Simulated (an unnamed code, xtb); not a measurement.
**CH2MgOSn: 3 structures ranked**

3 gas-phase structures of CH2MgOSn, found in a search over its isomers (lower ones may exist). Each was relaxed with GFN2-xTB:

A. `[CH2]1[O][Mg][Sn]1`, a triplet
B. a singlet given by its coordinates
C. a singlet given by its coordinates

B (Å):

```xyz
6

C    -1.1231    0.9509   -1.0063
Mg   -1.3509    2.4468    0.5198
O    -2.0742    1.1689    1.6157
Sn   -2.0403   -0.4301    0.5336
H    -1.6926    1.1952   -1.9108
H    -0.0743    0.8101   -1.2934
```

Close contacts (Å): C1–Mg2 2.15, C1–Sn4 2.26, Mg2–O3 1.83, Mg2–Sn4 2.96, O3–Sn4 1.93, C1–H5 1.10, C1–H6 1.10.

C (Å):

```yaml
atoms:
  - { symbol: C, position_ang: [-1.6055, 0.4763, -0.9204] }
  - { symbol: Mg, position_ang: [0.4755, -0.7054, 0.2369] }
  - { symbol: O, position_ang: [-1.5696, -0.0540, 0.3477] }
  - { symbol: Sn, position_ang: [-0.2255, 1.7661, 0.2011] }
  - { symbol: H, position_ang: [-1.2946, -0.2130, -1.7161] }
  - { symbol: H, position_ang: [-2.5786, 0.9103, -1.1564] }
```

Close contacts (Å): C1–O3 1.38, C1–Sn4 2.20, Mg2–O3 2.15, Mg2–Sn4 2.57, O3–Sn4 2.27, C1–H5 1.10, C1–H6 1.09.

Q: Which do you expect lowest at r2SCAN-D4/def2-SVP//GFN2-xTB, and how would the others follow?

A: Calculated order at r2SCAN-D4/def2-SVP//GFN2-xTB: B (0.0), C (19.9), A (20.7) kcal/mol. Less than 1 kcal/mol parts C and A, so the order within that pair means little.

Energies above the lowest of each column, in kcal/mol; the last columns are at r2SCAN-D4/def2-SVP geometries (a dash: not run or not comparable):

```tsv
structure	GFN2-xTB	HF/STO-3G	r2SCAN-D4/def2-SVP//GFN2-xTB	r2SCAN-D4/def2-SVP	CCSD(T)/def2-TZVP
B	6.1	0.0	0.0	0.0	0.0
C	0.0	35.0	19.9	17.8	22.4
A	–	15.9	20.7	21.1	35.3
```

CCSD(T)/def2-TZVP puts B lowest; GFN2-xTB picks C. GFN2-xTB has no spin polarisation and isn't compared across spin states. Open shells are spin-unrestricted, some with notable spin contamination. Large T1 diagnostics make some coupled-cluster values less sure. Atoms past krypton carry core potentials in the def2 sets, without spin–orbit terms.

Programs: unnamed code, xtb 6.7.1.

Wall-clock times with 6 atoms in the input: unnamed code (15 runs), 0.32 s to 4.9 min each. They ran on 2 threads of Arm Neoverse V2. Each time covers all that its run computed. The hosts were shared, and the unnamed code was a development build.
